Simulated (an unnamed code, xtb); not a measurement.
Series formyl-X, proton added: substituent effects on one reactive site. All species are isolated molecules in the gas phase. One relaxed conformer stands for each flexible species; it need not be the lowest. The site is fixed along the series; a substituent can offer a better one. Strings in code marks are SMILES.

Quantity: proton affinity at 298 K, in eV. The restricted reference of `C#CC=O` and `[H]/[O+]=C/[S@@](C)=O` is unstable towards unrestricted orbitals. Thermal and zero-point terms are GFN2-xTB rigid-rotor harmonic values (xtb).

A: X = methylsulfinyl, proton added: `[H]/[O+]=C/[S@@](C)=O` (O–S–C–O torsion 165°)
B: X = silyl, proton added: `C(=[O+]/[H])/[SiH3]`
C: X = methylthio, proton added: `[H]/[O+]=C/SC` (C–S–C–O torsion 0°)
D: X = ethynyl, proton added: `[H]/[O+]=C\C#C`
E: X = dimethylamino, proton added: `CN(/C=[O+]/[H])C` (C–N–C–O torsion 0°)

Task: Order them by proton affinity at 298 K (lowest first) at the level frozen-core CCSD(T)/cc-pVTZ // TPSSh-D3(BJ)/def2-TZVP (unnamed code).

Result: A (7.54 eV), D (8.00 eV), B (8.10 eV), C (8.48 eV), E (9.35 eV)
